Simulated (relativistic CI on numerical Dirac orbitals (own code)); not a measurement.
Og46+: q coefficients and field-shift factors

Computed by Dirac-Coulomb-Breit CI, orbitals from a KLI potential per configuration, derivatives by finite differences, unscaled Slater integrals, QED left out (own radial code, finite nucleus).

Configuration list (outside the closed core [Kr] 4d10 4f14 5s2): 5p6 5d4, 5p6 5d3 5f, 5p5 5d5, 5p6 5d2 5f2, 5p6 5d2 6s2. Levels of other configurations are missing.

With x = (α/α₀)² − 1 an excitation energy changes as ω = ω₀ + qx; K = 2q/ω₀ is the relative enhancement. Terms are leading LS components, so labels can repeat. The field-shift factor is F = δν/δ⟨r²⟩ for the transition from the lowest level.

Lowest level 5p6 5d4 3P_0.

```csv
Level,ω₀ (cm⁻¹),q (cm⁻¹),F (GHz/fm²)
5p6 5d4 5D_1,415425,451700,284
5p6 5d4 3F_4,456968,450400,289
5p6 5d4 5D_2,465939,454500,293
5p6 5d4 3F_3,475163,453300,294
5p6 5d4 5D_2,856084,900300,570
5p6 5d4 5D_0,857395,903200,572
5p6 5d4 3H_4,871328,903300,574
5p6 5d4 5D_3,874831,904100,575
5p6 5d4 3H_5,889832,901300,575
5p6 5d4 3D_1,901772,904900,579
5p6 5d4 1I_6,902525,900900,577
5p6 5d4 3F_3,909933,900500,578
5p6 5d4 3G_4,916956,902700,580
```

At this charge energies of transitions that change n are usually good to better than 1 %, and those within a shell (Δn = 0) to a few per cent.

Problem. Which transition from the lowest level has the largest |K|?

Solution. 5p6 5d4 5D_1 at 415425 cm⁻¹, K = 2.17.
